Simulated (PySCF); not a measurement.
# NMR data sheet: C$_{6}$H$_{9}$FO$_{2}$

| Quantity | Value |
| --- | --- |
| Formula | C6H9FO2 |
| SMILES | CO[C@@H]1C=COC[C@H]1F |
| InChI | InChI=1S/C6H9FO2/c1-8-6-2-3-9-4-5(6)7/h2-3,5-6H,4H2,1H3/t5-,6-/m1/s1 |
| Point group of the computed structure | C1 |
| Degrees of unsaturation | 2 |
| Carbon signals | 6 |
| Proton signals | 7 |

Structure with atom numbers: `[CH3:1][O:2][C@@H:3]1[CH:4]=[CH:5][O:6][CH2:7][C@H:8]1[F:9]`. Each H is labelled by its parent atom. Ha(C7) is cis to O2 on the ring; Hb(C7) is trans to O2 on the ring.

PySCF 2.14.0 with density-fitted response routines calculation with geometry: PBE0-D3(BJ)/def2-SVP and shieldings: GIAO PBE0/pcSseg-1; no relativistic terms, one computed conformer, gas phase, one averaged value for each set of equivalent atoms.

Chemical shifts δ = σref − σ; 1H (31.27 ppm) and 13C (184.41 ppm) against TMS; CFCl3 for 19F (177.25 ppm); 17O (334.56 ppm) against H2O, all at this level.

| carbon | δC, type | δH (multiplicity) | HMBC from (2–3 bonds) | span of the C tensor (ppm) |
| --- | --- | --- | --- | --- |
| C1 | 59.8, CH3 | 3.54 (s) | H(C3) | 84 |
| C3 | 78.5, CH | 3.77 (m) | H(C5), H(C4), H(C8), Ha(C7), H(C1), Hb(C7) | 57 |
| C4 | 105.7, CH | 4.64 (m) | H(C5), H(C8), H(C3) | 165 |
| C5 | 151.3, CH | 6.26 (d) | H(C4), Ha(C7), H(C3), Hb(C7) | 175 |
| C7 | 65.7, CH2 | Ha(C7) 3.97 (m); Hb(C7) 3.46 (m) | H(C5), H(C8), H(C3) | 68 |
| C8 | 91.6, CH | 4.44 (m) | H(C4), Ha(C7), H(C3), Hb(C7) | 69 |

Other nuclei:
```csv
atoms,nucleus,environment,δ (ppm),σ (ppm)
F9,19F,fluorine on an sp3 carbon,-213.4,390.7
O6,17O,ether oxygen,115.3,219.3
O2,17O,ether oxygen,43.2,291.4
```

Carbon types of the structure: 4 × CH, 1 × CH2, 1 × CH3, which accounts for all hydrogens. δC 151.3: alkene carbon bearing oxygen; an sp2 carbon further deshielded by the attached heteroatom. δC 105.7: β carbon of an enol-ether or enamine type C=C; the O or N lone pair pushes π density onto this β carbon and shields it. δC 91.6: sp3 CH bonded to F; the inductive effect lowers its shielding. δC 78.5: allylic sp3 CH bonded to O; deshielded by the electronegative neighbour. δC 65.7: sp3 CH2 bonded to O; deshielded by the electronegative neighbour.

Splittings by 19F in the carbon and heteronuclear signals aren't shown, as no couplings were computed. Shifts are as computed. Against solution values, carbons near 30 ppm lie about +2 ppm off and those near 130 ppm about +5 ppm. Of 1211 compounds with measured shifts, 218 miss one by over three times the rms of a fit or turn the order of signals round; such compounds aren't used in these exercises. Unscaled 19F shifts against computed CFCl3 carry errors that often reach 10 to 50 ppm. Experimental scales use liquid or dissolved standards, which lie at an offset from isolated H2O (liquid H2O: subtract about 36 ppm). Multiplicities follow the n + 1 count of equivalent neighbours, as no J values were calculated; m marks all less simple cases, F and P coupling included.

Run time: the PBE0/pcSseg-1 NMR shielding run behind this (18 atoms in its input) needed 82 s (wall time) on one thread of Intel Xeon at 2.5 GHz, with a peak memory of 0.9 GiB. The host was shared with other jobs.
